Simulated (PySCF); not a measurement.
**Substituent effects on chemical shifts**

Parent skeleton `[CH2:1]1[CH2:2][S:3][GeH2:4][S:5]1`; one hydrogen on atom 1 is replaced by X. Hydrogens on one atom are averaged.

- coordinates at the PBE0-D3(BJ)/def2-SVP level
- shieldings: GIAO PBE0/pcSseg-1
- run in PySCF 2.14
- no solvent, single conformer, no relativistic terms, one averaged value for each set of equivalent atoms

Shifts are taken against calculated references (same method and geometry level): TMS for 13C (σ = 184.41 ppm), 1H (σ = 31.27 ppm); CS2 for 33S (σ = 495.66 ppm); 73Ge (σ = 1330.28 ppm) vs GeMe4.

Parent (X = H): C1 41.8, C2 41.8, S3 -127.4, Ge4 11.3, S5 -127.4, H(C1) 2.67, H(C2) 2.67, H(Ge4) 5.63 ppm. Effects are Δδ = δ(X) − δ(H), positive for deshielding.

Four derivatives gave (Δδ, ppm):
| compound | C1 | C2 | S3 | Ge4 | S5 | H(C1) | H(C2) | H(Ge4) |
| --- | --- | --- | --- | --- | --- | --- | --- | --- |
| 1 | +43.8 | +5.3 | -44.5 | +5.5 | +66.2 | +3.38 | +0.37 | +0.11 |
| 2 | -4.5 | +1.5 | +22.8 | +11.6 | +26.6 | -0.57 | +0.04 | +0.11 |
| 3 | +58.8 | +1.7 | -45.9 | -6.3 | +18.6 | +2.06 | +0.07 | +0.07 |
| 4 | +22.4 | +6.0 | +3.1 | +6.7 | -0.3 | +0.68 | +0.32 | +0.03 |

Problem. Their substituents are BF2, OC2H5, OCOCH3, iPr. Which is which?

Solution. 1: X = OCOCH3 (CC(=O)O[C@@H]1C[S][GeH2][S]1); 2: X = BF2 (FB(F)[C@H]1C[S][GeH2][S]1); 3: X = OC2H5 (CCO[C@@H]1C[S][GeH2][S]1); 4: X = iPr (CC(C)[C@@H]1C[S][GeH2][S]1).

Timing: 5 timed runs behind this (PBE0/pcSseg-1 NMR shielding; inputs of 11 to 20 atoms) needed 20 s to 2.1 min of wall time each (median 67 s), on one thread of various Arm Neoverse and Intel Xeon processors (where recorded). Some hosts were shared with other jobs, which can slow a run.
